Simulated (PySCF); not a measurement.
Ligand series L-Cu-X. Isolated molecules, 0 K electronic values unless said otherwise. One relaxed conformer stands for each flexible species; it need not be the lowest. Multiplicities are imposed; where one is given, others were not computed.

Method: B3LYP-D3(BJ)/def2-TZVP // TPSS-D3(BJ)/def2-SVP in PySCF 2.14.0. B3LYP has the VWN-RPA correlation part, as in Gaussian. 

| species | coordination number | LUMO (eV) | mean distance from the central atom to its bonded neighbours (Å) | charge on the central atom (Mulliken) (e) |
|---|---|---|---|---|
| L = CO, X = OH ([Cu(CO)(OH)]) | 2 | -2.59 | 1.768 | 0.32 |
| L = CO, X = CN | 2 | -3.44 | 1.842 | -0.01 |
| L = CNH, X = H ([Cu(CNH)(H)]) | 2 | -1.63 | 1.680 | -0.26 |
| L = C2H4, X = OH ([Cu(C2H4)(OH)]) | 3 | -1.85 | 1.930 | 0.25 |
